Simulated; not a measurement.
Geometry optimisation, RKS PBE0/def2-SVP.

Input file:

```yaml
crystal:
  periodic: [false, false, false]
  atoms:
    - { symbol: "N", position_ang: [-0.6198, 1.8177, -0.3339] }
    - { symbol: Al, position_ang: [-0.4565, -0.023, -0.1035] }
    - { symbol: C, position_ang: [0.8192, -1.3107, 0.4563] }
    - { symbol: O, position_ang: [0.2445, -1.6549, -0.71] }
    - { symbol: H, position_ang: [-1.1031, 1.9894, -1.3025] }
    - { symbol: H, position_ang: [-1.3685, 2.1949, 0.3605] }
    - { symbol: H, position_ang: [0.615, -1.9844, 1.3146] }
    - { symbol: H, position_ang: [1.9613, -1.0861, 0.2627] }
basis:
  gaussian: { orbitals: def2-SVP }
hamiltonian:
  xc: pbe0
relax:
  f_tol: 0.02
  max_steps: 40
output:
  orbitals: {}
```

Command:

```bash
$ dft run input.yaml --threads 1 --pin off --max-ram 2048MiB --backend cpu --events-out ev --progress --plain --runs-dir out
```

Q: Where does it end, and by what steps?

A: The forces met the threshold. After 8 steps the energy has fallen by 1.441 eV; Al2 moved furthest, 0.41 Å.

```tsv
step	energy less start (eV)	largest force component (eV/Å)	accepted
0	0.0000	3.509	yes
1	-0.8790	2.039	yes
2	-1.2079	1.958	yes
3	-1.3426	1.988	yes
4	-1.4274	0.305	yes
5	-1.4173	0.842	no
6	-1.4389	0.088	yes
7	-1.4405	0.021	yes
8	-1.4406	0.012	yes
```

```xyz
8
Properties=species:S:1:pos:R:3
N -0.975 1.647 -0.395
Al -0.097 0.162 -0.068
C 0.896 -1.330 0.527
O 0.318 -1.324 -0.829
H -1.456 1.857 -1.262
H -1.075 2.415 0.259
H 0.483 -2.119 1.176
H 1.998 -1.365 0.536
```

Whether the end is a true minimum wasn't checked by a vibrational analysis.

The run took 27 s on 1 thread of Arm Neoverse V2, on a shared host, peak memory 0.14 GiB.
